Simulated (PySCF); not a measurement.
Intended: CaF (SMILES [F][Ca]), doublet, geometry from GFN2-xTB (such geometries of metal compounds can be far from the true shape) (the spin is typed, not shown lowest), PySCF with PBE0/def2-SVPD, IEF-PCM(water).

PySCF was given this input:
```python
from pyscf import gto, scf, dft, solvent

mol = gto.M(
    atom='''
Ca   -0.00000000   -0.00000000   -0.57519905
F     0.00000000    0.00000000    1.27822011
''',
    basis='def2-svpd',
    spin=1,
    verbose=3,
)

mf = dft.UKS(mol)
mf.xc = 'pbe0'
mf = mf.PCM()
mf.with_solvent.method = 'IEF-PCM'
mf.with_solvent.eps = 'water'
mf.kernel()
```

The log (banner, timings and long lists left out):

```
WARN: PCM is an experimental feature. It is still in testing.
Features and APIs may be changed in the future.

Traceback (most recent call last):
  File "input.py", line 18, in <module>
  File "<string>", line 2, in kernel
  File "site-packages/pyscf/scf/hf.py", line 2099, in scf
  File "site-packages/pyscf/scf/hf.py", line 132, in kernel
  File "site-packages/pyscf/solvent/_attach_solvent.py", line 88, in get_veff
  File "site-packages/pyscf/solvent/ddcosmo.py", line 764, in kernel
  File "site-packages/pyscf/solvent/pcm.py", line 470, in _get_vind
  File "site-packages/pyscf/solvent/pcm.py", line 433, in build
TypeError: unsupported operand type(s) for -: 'str' and 'float'
```

Problem. Find the mistake and give the fix.

Solution. Eps was given the solvent's name. The run stops with an error: `TypeError: unsupported operand type(s) for -: 'str' and 'float'`. Mend: 78.3553.
```diff
 mf.with_solvent.method = 'IEF-PCM'
-mf.with_solvent.eps = 'water'
+mf.with_solvent.eps = 78.3553
 mf.kernel()
```
The mended run converges to -777.06544 Eh.
